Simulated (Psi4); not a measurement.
Intended: ethyl methyl carbonate (C4H8O3), singlet, geometry from GFN2-xTB, HF/STO-3G in Psi4.

Psi4 was given this input:
```
memory 2 GB

molecule mol {
0 1
C    -3.033521   -0.411638   -0.034809
C    -1.770025    0.350314    0.316229
O    -0.651619   -0.388281   -0.186657
C     0.543142    0.144232    0.047121
O     0.750808    1.169785    0.632152
O     1.479415   -0.650622   -0.475858
C     2.819482   -0.207936   -0.304952
H    -3.010686   -1.399798    0.415705
H    -3.899487    0.129935    0.334265
H    -3.114096   -0.523906   -1.112223
H    -1.766949    1.349051   -0.134229
H    -1.660435    0.465920    1.400195
H     3.443923   -0.972258   -0.759591
H     2.970010    0.754233   -0.798475
H     3.054417   -0.100063    0.755720
symmetry d2h
}

set {
  basis sto-3g
  reference rhf
}

energy('scf')
print_variables()
```

Output, abridged:

```
Traceback (most recent call last):
  File "psi4", line 375, in <module>
  File "<string>", line 15, in <module>
  File "site-packages/psi4/driver/molutil.py", line 288, in geometry

RuntimeError:
Fatal Error: User specified point group (D2h) is not a subgroup of the highest detected point group (C1). If this is because the symmetry increased, try to start the calculation again from the last geometry, after checking any symmetry-dependent input, such as DOCC.
The most recent 5 function calls were:

psi::PsiException::PsiException(std::__cxx11::basic_string<char, std::char_traits<char>, std::allocator<char> >, char const*, int)
psi::Molecule::update_geometry()

Printing out the relevant lines from the Psithon --> Python processed input file:
    from psi4.driver.wrapper_database import database, db, DB_RGT, DB_RXN
    from psi4.driver.wrapper_autofrag import auto_fragments
    psi4_io = core.IOManager.shared_object()
    core.set_memory_bytes(2000000000)

--> mol = geometry("""
    0 1
    C    -3.033521   -0.411638   -0.034809
    C    -1.770025    0.350314    0.316229
    O    -0.651619   -0.388281   -0.186657
    C     0.543142    0.144232    0.047121

!----------------------------------------------------------------------------------!
!                                                                                  !
! Fatal Error: User specified point group (D2h) is not a subgroup of the highest   !
!     detected point group (C1). If this is because the symmetry increased, try to !
!     start the calculation again from the last geometry, after checking any       !
!     symmetry-dependent input, such as DOCC.                                      !
! The most recent 5 function calls were:                                           !
! psi::PsiException::PsiException(std::__cxx11::basic_string<char,                 !
!     std::char_traits<char>, std::allocator<char> >, char const*, int)            !
! psi::Molecule::update_geometry()                                                 !
!                                                                                  !
!----------------------------------------------------------------------------------!
```

**Question.** Why isn't this the intended calculation, and what should change?

**Answer.** A point group was forced that the molecule lacks. The program stops before any SCF cycle: `Fatal Error: User specified point group (D2h) is not a subgroup of the highest`. Mend: drop the line.
```diff
-symmetry d2h
 }
```
The mended run converges to -375.81591 Eh.
